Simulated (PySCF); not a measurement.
Isomers of C10H9F, from PBE0-D3(BJ)/def2-SVP geometry optimisation, gas phase (PySCF). One conformer each, no zero-point energy, no frequencies.

**Question.** Which is lower in electronic energy at this level?
A. `[F:1][CH2:2][C:3]1=[CH:4][CH2:5][c:6]2[cH:7][cH:8][cH:9][cH:10][c:11]21` with F1–C2–C3–C4 1°: A = 2424, B = 779.9, C = 594.4 MHz, dipole 1.27 D
B. `[F:1][C:2]1=[CH:3][c:4]2[cH:5][cH:6][cH:7][cH:8][c:9]2[CH2:10][CH2:11]1` with C2–C3–C4–C5 165°, C8–C9–C10–C11 -148°, C9–C10–C11–C2 -45°, F1–C2–C11–C10 -154°: A = 2649, B = 788.1, C = 618.8 MHz, dipole 1.21 D

**Answer.** B. That is `FC1=Cc2ccccc2CC1`, 7.2 kcal/mol below the other.

```tsv
SMILES	mapped SMILES	E (Eh)	relative (kcal/mol)	relative (kJ/mol)	dipole (D)
FC1=Cc2ccccc2CC1	[F:1][C:2]1=[CH:3][c:4]2[cH:5][cH:6][cH:7][cH:8][c:9]2[CH2:10][CH2:11]1	-485.44021	0.0	0.0	1.21
FCC1=CCc2ccccc21	[F:1][CH2:2][C:3]1=[CH:4][CH2:5][c:6]2[cH:7][cH:8][cH:9][cH:10][c:11]21	-485.42881	7.2	29.9	1.27
```

Cost: of two timed runs behind this (PBE0-D3(BJ)/def2-SVP geometry optimisation; inputs of 20 atoms), the shorter took 79 s of wall time and the longer 2.8 min, on 1 to 2 threads of Arm Neoverse V2 or Intel Xeon Platinum 8488C. The hosts were shared, so the times are rough.
